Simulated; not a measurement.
Values are calculated unless marked as measured or tabulated.
The americium ion Am2+, [Rn] 5f7. Code: a radial shooting solver on a logarithmic mesh with Libxc functionals. Model: non-relativistic Kohn-Sham, r2SCAN, spin-polarised, spherical densities, point nucleus; meta-GGA in the generalised Kohn-Sham scheme. Every spin shell is full or empty, so the densities are truly spherical. Functionals are evaluated on that one density, not self-consistently. Rank these exchange functionals by their error against the exact value of the orbitals, and give that value: LDA, B88, RPBE, PW91, PW86, OPTX, AM05, SOGGA, B86b, G96, SCAN, r2SCAN, Tao-Mo, MVS.

Answer. Exact: -454.643 hartree. From best to worst, with 100 (|E| - |E exact|)/|E exact| (equal figures are ties): SCAN +0.01, B86b -0.02, PW91 +0.03, MVS +0.05, B88 +0.05, r2SCAN -0.22, RPBE -0.24, PW86 -0.46, G96 +0.46, Tao-Mo -0.84, SOGGA -1.69, OPTX +2.08, AM05 -3.36, LDA -3.53.

Timing: the run behind this took 0.75 s of wall time on one thread (processor not recorded).
